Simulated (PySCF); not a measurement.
# 31P chemical shifts

[PySCF 2.14: GFN2-xTB structure; PBE0/pcSseg-1 with gauge-including orbitals; fast rotation and ring inversion assumed for equivalent nuclei; non-relativistic Hamiltonian; in vacuum; single conformer]

Shieldings were converted by a linear fit to measured shifts: 31P (scatter 18.1 ppm rms vs H3PO4, solution or neat liquid). Occasional misses reach two or three times the rms, and more in compound classes unlike the fitted ones.

Question: Give the 31P shifts of `C=P12CCC(CC1)CC2`, `C#CC[P@@](=O)(C#CC)C1CC1`, `O=P1(P)CC1`, `C#C[P@@](C)(=CC)C(C)C`, `C=CP(C=C)CCCC`, `C=CP1[C@H](C)CC[C@@H]1C`.

Answer: 
```
                            compound                                               environment  δ (ppm)
                    C=P12CCC(CC1)CC2            phosphorus bonded to 4 C, in a 6-membered ring    -20.7
            C#CC[P@@](=O)(C#CC)C1CC1                               phosphorus bonded to 3 C, O      0.4
[O:1]=[P:2]1([PH2:3])[CH2:4][CH2:5]1  P2: phosphorus bonded to 2 C, O, P, in a 3-membered ring    -66.4
[O:1]=[P:2]1([PH2:3])[CH2:4][CH2:5]1                           P3: phosphorus bonded to P, 2 H   -141.7
               C#C[P@@](C)(=CC)C(C)C                                  phosphorus bonded to 4 C     -4.8
                       C=CP(C=C)CCCC                                  phosphorus bonded to 3 C    -23.7
             C=CP1[C@H](C)CC[C@@H]1C            phosphorus bonded to 3 C, in a 5-membered ring      0.0
```

Question: Match the shifts 257.7, 57.9, -14.5 ppm to `CC(C)/C=P\C1CCC1`, `CC1CP(C2CCC2)C1`, `CC=C=PCC(C)(C)C`.

Answer: 257.7: CC(C)/C=P\C1CCC1 (phosphorus bonded to 2 C); 57.9: CC=C=PCC(C)(C)C (phosphorus bonded to 2 C); -14.5: CC1CP(C2CCC2)C1 (phosphorus bonded to 3 C, in a 4-membered ring).

Time and hardware: 9 timed runs behind this (PBE0/pcSseg-1 NMR shielding; inputs of 11 to 24 atoms) took 12 s to 3.4 min of wall time each (median 2.1 min), on one thread of Arm Neoverse V1 or Arm Neoverse V2 (where recorded). Some hosts were shared, so the times are rough.
